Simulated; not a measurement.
Start from `CNC(O)(F)F` and change one atom or group to get `N[SiH2]C(O)(F)F`.

PBE0-D4/def2-TZVP geometries, multiplicity 1. Each molecule was computed in one conformer, which needn't be the lowest.

| property | `CNC(O)(F)F` |
| --- | --- |
| size of the dipole moment (ωB97M-V/def2-TZVPP) / D | 2.88 |
| HOMO–LUMO gap (B3LYP/def2-TZVPP) / eV | 8.15 |
| HOMO energy (PBE/def2-TZVPP) / eV | -6.30 |
| HOMO energy (ωB97M-V/def2-TZVPP) / eV | -10.26 |
| HOMO energy (PBE0/def2-TZVPP) / eV | -7.85 |
| HOMO–LUMO gap (PBE/def2-TZVPP) / eV | 6.36 |

Task: What does the change do to each property? (An estimate is asked.)

Result: the program gave:
```
                                          property  `N[SiH2]C(O)(F)F`  shift
size of the dipole moment (ωB97M-V/def2-TZVPP) / D               1.89  -0.99
             HOMO–LUMO gap (B3LYP/def2-TZVPP) / eV               7.53  -0.62
                 HOMO energy (PBE/def2-TZVPP) / eV              -6.28   0.02
             HOMO energy (ωB97M-V/def2-TZVPP) / eV             -10.11   0.15
                HOMO energy (PBE0/def2-TZVPP) / eV              -7.75   0.10
               HOMO–LUMO gap (PBE/def2-TZVPP) / eV               5.72  -0.64
```

With PBE0 the HOMO rises by 0.10 eV and the LUMO falls by 0.63 eV, so the gap narrows by about 0.73 eV. PBE moves the HOMO by 0.02 eV and ωB97M-V by 0.15 eV. Dipoles are sizes alone; their direction can turn.

B3LYP here is the variant with VWN-RPA as its local correlation; programs differ in this.

Positive LUMOs are unbound, so they and the gaps depend on the basis.

Wall times of runs on species here (11 atoms): PBE0-D4/def2-TZVPP single point (2 runs), 3.2 to 3.3 s each; B97M-V/def2-TZVPP single point, 9 s; wB97M-V/def2-TZVPP single point (2 runs), 13 s each; PBE0-D4/def2-TZVP relaxation (2 runs), 37 to 38 s each; PBE0-D4/def2-TZVP vibrational analysis, 2.6 min. They ran on 4 threads of Arm Neoverse V1 or Arm Neoverse V2 (where recorded). Some hosts were shared, so the times are rough. The program was a development build.
